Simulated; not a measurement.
Isolated molecules relaxed with PBE0-D4/def2-TZVP; ΔE leaves out vibrations. CCSD(T)/CBS is the MP2 limit (def2-TZVPP, def2-QZVPP) plus CCSD(T) − MP2 in def2-TZVPP, frozen cores. Elements past krypton have def2 core potentials. For Br, In, Se, Sn outer-core shells are correlated without core-valence functions, which leaves a few kJ/mol of doubt a bond. Scalar relativity is left out up to krypton. Each species was taken in one conformer, which may not be the lowest.

`[CH3][In]([F])[SeH]` + `[OH][SnH]([OH])[Br]` → `C[O][SnH]([OH])[Br]` + `[F][InH][SeH]`  (substitution at a C–In bond)

`[CH3][In]([F])[SeH]`:

Z-matrix (Å, degrees):
```
C
In 1 2.128
H 1 1.088 2 110.8
H 1 1.090 2 108.6 3 120.7
H 1 1.090 2 108.5 3 -121.0
F 2 1.963 1 115.7 3 172.2
Se 2 2.488 1 136.3 3 -7.9
H 7 1.470 2 89.5 1 -180.0
```

`[OH][SnH]([OH])[Br]`:

Z-matrix (Å, degrees):
```
Sn
O 1 1.942
Br 1 2.474 2 109.9
O 1 1.949 2 107.2 3 -113.8
H 1 1.690 2 107.7 3 123.3
H 2 0.961 1 113.2 3 69.5
H 4 0.961 1 112.4 2 120.2
```

`C[O][SnH]([OH])[Br]`:

```xyz
10

C    -1.588    0.070   -0.735
O    -0.704   -0.546    0.174
Sn    0.969    0.280    0.729
O     2.051   -1.205    1.350
Br    1.951    1.281   -1.310
H    -2.090    0.941   -0.295
H    -1.085    0.390   -1.655
H    -2.353   -0.663   -1.002
H     0.848    1.421    1.975
H     2.001   -1.969    0.768
```

`[F][InH][SeH]`:

Cartesian coordinates in Å:
```
F -0.316 1.869 0.168
In -0.516 0.062 -0.548
Se 0.998 -1.460 0.693
H -1.621 -0.148 -1.819
H 1.455 -0.324 1.507
```

```
              species  MP2/CBS(def2) energy (Eh)
`[CH3][In]([F])[SeH]`                -2730.79936
`[OH][SnH]([OH])[Br]`                -2939.54467
`C[O][SnH]([OH])[Br]`                -2978.76369
      `[F][InH][SeH]`                -2691.54007
```

Problem. Work out ΔE.

Solution. ΔE = (-2978.76369) + (-2691.54007) − (-2730.79936) − (-2939.54467) = 0.04027 Eh = +105.7 kJ/mol. CCSD(T)/CBS gives +95.0 kJ/mol.

Largest T1 diagnostic among the species: 0.014.

In def2-TZVPP, CCSD(T) changes the Hartree–Fock value by +16.5 kJ/mol (the triples alone add +1.5 kJ/mol) and MP2 changes it by +27.2 kJ/mol.

Wall times of runs on species here (5 to 10 atoms): PBE0-D4/def2-TZVPP single point (4 runs), 3.3 to 7 s each on 2 to 4 threads; CCSD(T)/def2-TZVPP single point (4 runs), 5.5 s to 2.7 min each on 2 to 4 threads, plus one NVIDIA H100 GPU for 3 of the runs; CCSD(T)/def2-QZVPP single point, 13 s on one NVIDIA H100 GPU, with 2 threads; PBE0-D4/def2-TZVP vibrational analysis (3 runs), 82 s to 1.9 min each on 2 to 4 threads, plus one NVIDIA H100 GPU for one of the runs. The processor was AMD EPYC 7R13 (where recorded). Some hosts and some GPUs were shared, so the times are rough. The program was a development build.
